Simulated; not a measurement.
Compare A (`NBC[SiH2]Cl`) with its isomer B (`BC[SiH](N)Cl`).

Program: an electronic-structure code. Geometries: PBE0-D4/def2-TZVP. ΔE: electronic, gas phase. CBS: MP2 limit from def2 TZ/QZ plus the TZ coupled-cluster correction, frozen cores. Functionals use def2-TZVPP. One conformer a species, not always the lowest.

(1) Which is lower in electronic energy at CCSD(T)/CBS, and by how much? (An estimate is asked.)

(2) Give E(B) − E(A) in kcal/mol with PBE-D4, CCSD(T)/def2-TZVPP, B2PLYP, HF/def2-TZVPP, ωB97M-V, r2SCAN-D4, PBE0-D4. (An estimate is asked.)

Largest T1 diagnostic: 0.011.

Answers

(1) Computed: A, by 17.8 kcal/mol.

(2) The calculation gave: PBE-D4 20.1, CCSD(T)/def2-TZVPP 18.4, B2PLYP 18.6, HF/def2-TZVPP 16.5, ωB97M-V 18.2, r2SCAN-D4 18.6, PBE0-D4 19.3. None reverses the order clearly.

In def2-TZVPP, CCSD(T) changes the Hartree–Fock value by +1.9 kcal/mol (the triples alone add +0.3 kcal/mol) and MP2 changes it by +1.4 kcal/mol. From PBE to PBE0 (25 % exact exchange), in def2-TZVPP and without D4, E(B) − E(A) moves by −0.8 kcal/mol.

Wall-clock times of runs on species here (12 atoms): PBE-D4/def2-TZVPP single point (2 runs), 2.6 to 2.9 s each; CCSD(T)/def2-TZVPP single point (2 runs), 2.8 to 2.9 min each. They ran on 4 threads of Arm Neoverse V1 or Arm Neoverse V2. The hosts were shared, and the program was a development build.
